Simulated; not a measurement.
C₂H₄Cl₂Si, SMILES `Cl[Si]1(Cl)CC1`, one more setting.

```yaml
crystal:
  periodic: [false, false, false]
  atoms:
    - {symbol: Cl, position_ang: [0.227114, -2.362245, -1.355458]}
    - {symbol: Si, position_ang: [0.569992, -0.829901, -0.067032]}
    - {symbol: Cl, position_ang: [2.209859, -1.206851, 1.070724]}
    - {symbol: C, position_ang: [0.114207, 0.869448, -0.503772]}
    - {symbol: C, position_ang: [-0.801849, 0.161469, 0.582205]}
    - {symbol: H, position_ang: [0.705270, 1.704584, -0.141118]}
    - {symbol: H, position_ang: [-0.367591, 1.079343, -1.453587]}
    - {symbol: H, position_ang: [-1.820877, -0.043540, 0.269356]}
    - {symbol: H, position_ang: [-0.747726, 0.581294, 1.581782]}
basis:
  gaussian: {orbitals: aug-pcseg-2, nuclear_model: gaussian}
hamiltonian: {xc: {name: wB97X-V}, pseudopotentials: {relativity: none}}
output: {forces: true}
```

```sh
$ dft run in.yaml --threads 4 --pin off --events-out ev --progress --plain --max-ram 10444MiB
```

It prints (some lines left out):

```
Functional definition: wB97X-V
1655 factors; their error is unknown
612 factors; integrals over basis functions are off by at most 3.3e-5 eV
mean field evaluation 1: about -35055.0421 eV, gradient 4.9e1 eV
mean field evaluation 2: about -35056.6104 eV, gradient 4.2e1 eV
mean field evaluation 4: about -35060.7981 eV, gradient 1.2e0 eV
mean field evaluation 8: about -35060.9076 eV, gradient 3.5e-1 eV
mean field evaluation 16: about -35060.9078 eV, gradient 6.9e-5 eV
mean field -35060.90780794 eV, -1288.4645968051 hartree, gradient 6.9e-5 eV, S^2 0.000000; 0 other end points of the search recorded, 0 dependent functions left out
reference -35060.90780438 eV, -1288.4645966741 hartree; 32, 32 occupied and 302, 302 virtual orbitals, 1655 factors
Total energy: -35060.90780438 eV, -1288.4645966741 hartree
Atom 0 at     0.227114    -2.362245    -1.355458 Å, force     0.002659    -0.009868    -0.004149 eV/Å
Atom 1 at     0.569992    -0.829901    -0.067032 Å, force    -0.032780     0.048370     0.003895 eV/Å
Atom 2 at     2.209859    -1.206851     1.070724 Å, force     0.008335    -0.006540     0.002724 eV/Å
Atom 3 at     0.114207     0.869448    -0.503772 Å, force     0.122136     0.030294    -0.114419 eV/Å
Atom 4 at    -0.801849     0.161469     0.582205 Å, force    -0.064880    -0.114310     0.107907 eV/Å
Atom 5 at     0.705270     1.704584    -0.141118 Å, force    -0.009363     0.012046     0.009055 eV/Å
Atom 6 at    -0.367591     1.079343    -1.453587 Å, force    -0.015443     0.008497     0.001530 eV/Å
Atom 7 at    -1.820877    -0.043540     0.269356 Å, force    -0.008289     0.013864    -0.007057 eV/Å
Atom 8 at    -0.747726     0.581294     1.581782 Å, force    -0.002376     0.017648     0.000514 eV/Å
Dipole moment:    -0.159443     0.234689     0.018504 e Å
```

It took 29 s on 4 threads of an Arm Neoverse V1 on a shared host, with 1.9 GiB of host memory at the peak.
